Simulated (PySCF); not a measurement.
## Two-component Hartree-Fock for Sg⁸⁶⁺ (seaborgium, charge +86)

Start: [Ar] 3d2; 3d3/2 filled at m_j = +1/2, +3/2. Calculated with PySCF 2.14 in an even-tempered Gaussian basis (14 s from 38 bohr⁻², ratio 2.8; 13 p from 50 bohr⁻², ratio 2.8; 8 d from 50 bohr⁻², ratio 2.8; 3 f from 150 bohr⁻², ratio 3): generalised Hartree-Fock with the X2C-1e Hamiltonian and a Gaussian nucleus; one run each with spin-orbit coupling (SO) switched off, then screened by Boettger's factors.

```json
{"spinor shell": "1s1/2", "electrons": "2", "ε, spin-free (eV)": "-173984.0", "ε, screened SO (eV)": "-173776.3", "weight of nominal j (screened SO)": "1.000", "rms radius, screened SO (bohr)": "0.0120"}
{"spinor shell": "2s1/2", "electrons": "2", "ε, spin-free (eV)": "-40879.8", "ε, screened SO (eV)": "-40809.7", "weight of nominal j (screened SO)": "1.000", "rms radius, screened SO (bohr)": "0.0488"}
{"spinor shell": "2p1/2", "electrons": "2", "ε, spin-free (eV)": "-33715.1", "ε, screened SO (eV)": "-39857.5", "weight of nominal j (screened SO)": "1.000", "rms radius, screened SO (bohr)": "0.0402"}
{"spinor shell": "2p3/2", "electrons": "4", "ε, spin-free (eV)": "-33715.1", "ε, screened SO (eV)": "-31795.1", "weight of nominal j (screened SO)": "1.000", "rms radius, screened SO (bohr)": "0.0514"}
{"spinor shell": "3s1/2", "electrons": "2", "ε, spin-free (eV)": "-15767.0", "ε, screened SO (eV)": "-15745.3", "weight of nominal j (screened SO)": "1.000", "rms radius, screened SO (bohr)": "0.122"}
{"spinor shell": "3p1/2", "electrons": "2", "ε, spin-free (eV)": "-13730.7", "ε, screened SO (eV)": "-15368.7", "weight of nominal j (screened SO)": "1.000", "rms radius, screened SO (bohr)": "0.114"}
{"spinor shell": "3p3/2", "electrons": "4", "ε, spin-free (eV)": "-13730.7", "ε, screened SO (eV)": "-13194.7", "weight of nominal j (screened SO)": "1.000", "rms radius, screened SO (bohr)": "0.135"}
{"spinor shell": "3d3/2", "electrons": "2", "ε, spin-free (eV)": "-12553.5", "ε, screened SO (eV)": "-12787.3", "weight of nominal j (screened SO)": "1.000", "rms radius, screened SO (bohr)": "0.113"}
```

| quantity | spin-free | screened SO |
| --- | --- | --- |
| E (hartree) | -30824.22451 | -31068.94501 |
| M_J | 2 | 2 |
| ⟨J²⟩ | 8.000 | 6.001 |
| ⟨L²⟩ | 12.000 | 10.238 |
| ⟨S²⟩ | 2.000 | 1.780 |

Each row is a mean over spinors that exchange with the open shell spreads, by up to 58.198 eV (3p1/2).

Breit and QED terms are absent; they matter most for the inner s and p1/2 levels.

Densities and radii are taken from the X2C orbitals without a picture-change correction, which distorts them close to the nucleus.

Without spin-orbit coupling the j labels of p, d and f shells carry no meaning; the spin-free column gives the mean over the occupied spinors of each nl shell, and its ⟨J²⟩ belongs to a mixture of degenerate components.

Of two timed runs behind this, the shorter needed 6.1 s of wall time and the longer 13 s, on one thread of Arm Neoverse V1. The hosts were shared with other jobs. Work shared with other runs, such as the integrals, isn't counted.
